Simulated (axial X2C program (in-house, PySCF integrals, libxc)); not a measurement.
# PaP: the levels of the configuration f1 s1 d(πδ)0

Calculated with an axial X2C code built on PySCF integrals: two-component X2C with atomic mean-field Coulomb and Gaunt terms, basis Pa dyall-v3z, P dyall-v3z (cores contracted in-house). Orbitals come from Hartree–Fock averaged over the configuration Pa f1 s1 d(πδ)0; CI then distributes these electrons over the f, s, d(πδ) shells of Pa.

R = 2.329 Å (near the minimum of the configuration average).

Active spinors (ω > 0):

```
shell    ω  ε (eV)                    character
    f  1/2    3.81            90% Pa f, 9% Pa d
    f  3/2    3.95            92% Pa f, 7% Pa d
    f  5/2    4.16                     99% Pa f
    f  1/2    4.24            91% Pa f, 8% Pa d
    f  3/2    4.34            92% Pa f, 8% Pa d
    f  5/2    4.51            96% Pa f, 4% Pa d
    f  7/2    4.67                    100% Pa f
    s  1/2   -3.26  66% Pa s, 22% Pa d, 7% Pa p
d(πδ)  3/2    1.42            94% Pa d, 4% Pa f
d(πδ)  5/2    1.59            94% Pa d, 5% Pa f
d(πδ)  1/2    4.15  71% Pa d, 23% Pa f, 4% Pa p
d(πδ)  3/2    4.27            91% Pa d, 7% Pa f
```

Lowest levels of this model:

```json
{"Ω": "0", "energy (cm⁻¹)": "0", "g∥": "0.00", "μ (D)": "-7.17", "configuration": "95% f1 s1"}
{"Ω": "2", "energy (cm⁻¹)": "47", "g∥": "2.30", "μ (D)": "-7.97", "configuration": "100% f1 s1"}
{"Ω": "1", "energy (cm⁻¹)": "215", "g∥": "2.19", "μ (D)": "-7.22", "configuration": "96% f1 s1"}
{"Ω": "3", "energy (cm⁻¹)": "219", "g∥": "6.28", "μ (D)": "-7.98", "configuration": "97% f1 s1"}
{"Ω": "2", "energy (cm⁻¹)": "608", "g∥": "4.65", "μ (D)": "-7.45", "configuration": "96% f1 s1"}
{"Ω": "0", "energy (cm⁻¹)": "846", "g∥": "0.00", "μ (D)": "-7.13", "configuration": "96% f1 s1"}
{"Ω": "1", "energy (cm⁻¹)": "854", "g∥": "1.47", "μ (D)": "-7.31", "configuration": "96% f1 s1"}
{"Ω": "0", "energy (cm⁻¹)": "4824", "g∥": "0.00", "μ (D)": "-7.12", "configuration": "95% f1 s1"}
{"Ω": "4", "energy (cm⁻¹)": "4928", "g∥": "7.99", "μ (D)": "-8.72", "configuration": "48% f1 s1 + 45% f1 d(πδ)1"}
{"Ω": "1", "energy (cm⁻¹)": "4951", "g∥": "2.48", "μ (D)": "-7.15", "configuration": "95% f1 s1"}
{"Ω": "4", "energy (cm⁻¹)": "5010", "g∥": "8.10", "μ (D)": "-8.69", "configuration": "52% f1 s1 + 42% f1 d(πδ)1"}
{"Ω": "3", "energy (cm⁻¹)": "5045", "g∥": "6.21", "μ (D)": "-8.00", "configuration": "93% f1 s1 + 6% f1 d(πδ)1"}
{"Ω": "2", "energy (cm⁻¹)": "5261", "g∥": "4.87", "μ (D)": "-7.26", "configuration": "96% f1 s1"}
{"Ω": "2", "energy (cm⁻¹)": "5403", "g∥": "4.08", "μ (D)": "-7.73", "configuration": "79% f1 s1 + 20% f1 d(πδ)1"}
{"Ω": "3", "energy (cm⁻¹)": "5639", "g∥": "7.48", "μ (D)": "-7.55", "configuration": "96% f1 s1"}
{"Ω": "1", "energy (cm⁻¹)": "6063", "g∥": "1.83", "μ (D)": "-7.36", "configuration": "84% f1 s1 + 15% f1 d(πδ)1"}
{"Ω": "0", "energy (cm⁻¹)": "6232", "g∥": "0.00", "μ (D)": "-7.12", "configuration": "92% f1 s1 + 7% f1 d(πδ)1"}
{"Ω": "2", "energy (cm⁻¹)": "7847", "g∥": "2.86", "μ (D)": "-8.33", "configuration": "75% f1 d(πδ)1 + 15% f1 s1"}
{"Ω": "1", "energy (cm⁻¹)": "7917", "g∥": "1.02", "μ (D)": "-8.37", "configuration": "78% f1 d(πδ)1 + 12% f1 s1"}
{"Ω": "5", "energy (cm⁻¹)": "7966", "g∥": "10.09", "μ (D)": "-9.35", "configuration": "86% f1 d(πδ)1 + 14% f2"}
{"Ω": "3", "energy (cm⁻¹)": "8554", "g∥": "5.22", "μ (D)": "-9.10", "configuration": "93% f1 d(πδ)1 + 5% f2"}
{"Ω": "0", "energy (cm⁻¹)": "8731", "g∥": "0.00", "μ (D)": "-9.27", "configuration": "93% f1 d(πδ)1"}
{"Ω": "0", "energy (cm⁻¹)": "9317", "g∥": "0.00", "μ (D)": "-8.10", "configuration": "79% f1 d(πδ)1 + 17% f2"}
{"Ω": "2", "energy (cm⁻¹)": "10071", "g∥": "4.82", "μ (D)": "-8.38", "configuration": "85% f1 d(πδ)1 + 11% f2"}
{"Ω": "3", "energy (cm⁻¹)": "10127", "g∥": "6.31", "μ (D)": "-8.75", "configuration": "87% f1 d(πδ)1 + 8% f2"}
{"Ω": "1", "energy (cm⁻¹)": "10336", "g∥": "2.93", "μ (D)": "-8.45", "configuration": "83% f1 d(πδ)1 + 16% f2"}
{"Ω": "4", "energy (cm⁻¹)": "10473", "g∥": "9.06", "μ (D)": "-8.83", "configuration": "91% f1 d(πδ)1 + 9% f2"}
{"Ω": "6", "energy (cm⁻¹)": "11440", "g∥": "14.00", "μ (D)": "-9.27", "configuration": "85% f1 d(πδ)1 + 15% f2"}
{"Ω": "0", "energy (cm⁻¹)": "11797", "g∥": "0.00", "μ (D)": "-9.38", "configuration": "91% f1 d(πδ)1 + 8% f2"}
{"Ω": "0", "energy (cm⁻¹)": "11963", "g∥": "0.00", "μ (D)": "-8.93", "configuration": "85% f1 d(πδ)1 + 12% f2"}
```

g∥ is the magnitude of 2⟨Lz + ge Sz⟩ for the +Ω component. μ is positive if the P end is positive.

This point took 6.8 s on 1 thread of AMD EPYC 7R43 64-Core Processor (Zen 3), with other jobs on the host.

Dynamic correlation is missing, so gaps between terms are too wide and other configurations may lie lower; the lowest level listed is that of this model, not necessarily the ground state. At most 6 roots were kept for each Ω > 0 (twice that for Ω = 0) within 2.2 eV of the lowest, so higher up levels can be missing between those listed; levels with Ω > 0 are doubly degenerate and listed once, Ω = 0 levels singly. States that fill the shells left empty in the average are placed too high. Along the bond the averaged SCF switches between close solutions, so this one may not be the lowest.
